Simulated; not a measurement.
Ideal-gas functions of `FC(Cl)[TeH]` at 800 K and 1 bar, from a frequency run at PBE0-D4/def2-TZVP.

Molar mass 196.08 g/mol, point group C1 (symmetry number 1), electronic degeneracy 1, moments of inertia 82.503, 357.6, 427.77 u Å². Harmonic wavenumbers (cm⁻¹, unscaled): 114, 180, 236, 405, 560, 659, 784, 1090, 1182, 1327, 2165, 3138.

Use S(trans) = R[1.5 ln M + 2.5 ln T − 1.1517]; rotational temperatures θ = 24.2544 K / I; S(rot) = R[ln(√π/σ · √(T³/θAθBθC)) + 1.5]; for each mode x = 1.438777 ν̃/T, S = R[x/(eˣ − 1) − ln(1 − e⁻ˣ)] and H = RT x/(eˣ − 1); 1 cm⁻¹ = 0.0119627 kJ/mol; R = 8.31446 J/(mol·K).

Question: By hand: the entropy, in J/(mol·K).

Answer: Translation 195.2. Rotation: θ = 0.294, 0.0678, 0.0567 K, giving 128.8. Vibration, mode by mode: 21.50, 17.73, 15.50, 11.13, 8.60, 7.37, 6.11, 3.93, 3.45, 2.81, 0.84, 0.20, in all 99.2. Electronic 0.0. Sum 423.2 J/(mol·K).

Question: By hand: H − E and G − E in kJ/mol, counted from the electronic energy.

Answer: Zero-point energy ½ × 11840 × 0.0119627 = 70.8; thermal vibration 38.2; translation, rotation and pV give 4 RT = 26.6. H − E = 135.6 kJ/mol, and G − E = 135.6 − 800 × 423.2/1000 = -203.0 kJ/mol.

Vibration gives 23 % of the entropy, 21.5 J/(mol·K) of it from the mode under 150 cm⁻¹: soft modes count most, and the harmonic formula is weakest for them. The sum counts one conformer and one mirror image; others add a mixing term.

Wall times of runs on this molecule (6 atoms): PBE0-D4/def2-TZVP relaxation, 37 s; PBE0-D4/def2-TZVP vibrational analysis, 1.8 min. They ran on 2 threads of Arm Neoverse V1. The hosts were shared with other jobs. The program was a development build.
